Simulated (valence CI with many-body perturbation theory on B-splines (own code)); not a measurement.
## Cn LXXIII: calculated level list

Level of theory: valence CI with perturbative core correlation (CI+MBPT): four valence electrons over a frozen Dirac-Fock core [Kr], radial functions for each j: 7 s, 7 p, 8 d, 6 f, 4 g, 1 h, with the one-electron correlation potential Σ1, the two-electron term Σ2, the three-electron term Σ3, Breit, model QED; selected CI, second order for the rest, scaled by the run's own slope (own B-spline code, finite nucleus).

The last digits are not significant, and no measured levels were compared; by estimate large intervals hold to a few tenths of a per cent, small ones and those within an open d or f shell to about a per cent. The list stops below the first excitations out of the core. Only levels of the ground parity were solved; by the run's estimate the other parity begins above the list, which can be wrong where configurations are misplaced. The start configuration was taken from a lighter ion of the sequence.

Levels 1 to 5 of 5, with energies above the lowest level, (4d3/2^4) J=0. "Leading %" is the weight of the configuration and term that name the level; weights of strongly mixed levels are sums over their largest components and can fall short, so below about 35 % the name and the second component can differ from the true leading terms, or belong to a minority configuration. In the jj column 3d3/2^4 stands for four electrons in 3d with j = 3/2. Lifetimes count E1, E2, E3, M1 and M2 decay at the calculated energies, and are blank where another channel may lead or the interval is too uncertain; long ones can be off by a factor of two.

```json
{"No.": "1", "Configuration": "4d⁴", "Term": "³P", "J": "0", "E (eV)": "0.00", "Leading %": "62", "Second component": "21 % 4d⁴ ⁵D", "Leading jj": "4d3/2^4 (100 %)", "Lifetime": ""}
{"No.": "2", "Configuration": "4d⁴", "Term": "⁵D", "J": "1", "E (eV)": "152.02", "Leading %": "51", "Second component": "49 % 4d⁴ ³P", "Leading jj": "4d3/2^3 4d5/2 (100 %)", "Lifetime": "24.4 ns"}
{"No.": "3", "Configuration": "4d⁴", "Term": "¹G", "J": "4", "E (eV)": "160.71", "Leading %": "28", "Second component": "27 % 4d⁴ ³F", "Leading jj": "4d3/2^3 4d5/2 (100 %)", "Lifetime": ""}
{"No.": "4", "Configuration": "4d⁴", "Term": "¹D", "J": "2", "E (eV)": "163.68", "Leading %": "22", "Second component": "21 % 4d⁴ ³D", "Leading jj": "4d3/2^3 4d5/2 (99 %)", "Lifetime": "8.82 μs"}
{"No.": "5", "Configuration": "4d⁴", "Term": "³F", "J": "3", "E (eV)": "165.57", "Leading %": "33", "Second component": "20 % 4d⁴ ³G", "Leading jj": "4d3/2^3 4d5/2 (100 %)", "Lifetime": ""}
```

The ionisation energy to 4d³ ²D3/2 of the next ion comes out as 5589.8 eV. All 5 levels together are meant to be complete up to 252.86 eV.

Cost: the run behind this needed 42 s of wall time on one thread of Arm Neoverse V1. The host was shared, so the time is rough.
